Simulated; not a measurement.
Reaction (homolysis of the C–Si bond): `C[SiH2]C(F)Br` → `F[CH]Br`• + `C[SiH2]`•

Program: an electronic-structure code. Geometries: PBE0-D4/def2-TZVP. ΔE: electronic, gas phase. CCSD(T)/CBS adds triple-zeta CCSD(T) − MP2 to the extrapolated MP2 energy (def2 sets, frozen cores). DFT in def2-TZVPP. B3LYP here is the variant with VWN-RPA as its local correlation; programs differ in this. Open shells (•) are unrestricted, without spin–orbit coupling. For Br outer-core shells are correlated without core-valence functions, which leaves a few kJ/mol of doubt a bond. Scalar relativity is left out up to krypton. One conformer a species, not always the lowest.

```csv
level,ΔE (kJ/mol),difference from CCSD(T)/CBS
PBE-D4,342.1,-29.4
PBE0-D4,344.7,-26.8
B3LYP-D4,344.3,-27.2
B2PLYP,344.8,-26.7
r2SCAN,329.3,-42.2
HF/def2-TZVPP,254.9,-116.6
SCS-MP2/def2-TZVPP,371.6,0.1
HF/def2-QZVPP,253.7,-117.8
MP2/def2-QZVPP,380.0,8.5
SCS-MP2/def2-QZVPP,379.6,8.1
CCSD(T)/CBS,371.5,0
```

Largest T1 diagnostic among the species: 0.014.

From PBE to PBE0 (25 % exact exchange), in def2-TZVPP and without D4, ΔE moves by +3.9 kJ/mol. The D4 term adds +16.8 kJ/mol with B3LYP and +9.3 kJ/mol with PBE0; it sums over pairs of atoms, weighted by their polarisabilities, and B3LYP, whose exchange is more repulsive, gets the larger term. In def2-TZVPP, CCSD(T) changes the Hartree–Fock value by +103.1 kJ/mol (the triples alone add +8.4 kJ/mol) and MP2 changes it by +117.8 kJ/mol; breaking electron pairs costs correlation energy, which Hartree–Fock lacks.

CCSD(T)/CBS has its own doubt, a few kJ/mol and more with outer-core shells, so smaller differences from it don't rank the levels.

Wall times of runs on species here (4 to 11 atoms): PBE-D4/def2-TZVPP single point (3 runs), 1.6 to 4.3 s each on 2 threads; B3LYP-D4/def2-TZVPP single point (3 runs), 2.2 to 9.6 s each on 2 threads; PBE0-D4/def2-TZVP relaxation (3 runs), 14 to 18 s each on 2 threads, plus one NVIDIA H100 GPU for one of the runs; PBE0-D4/def2-TZVP vibrational analysis (2 runs), 41 to 69 s each on 2 threads. The processor was AMD EPYC 7R13 (where recorded). Some hosts and some GPUs were shared, and the program was a development build.
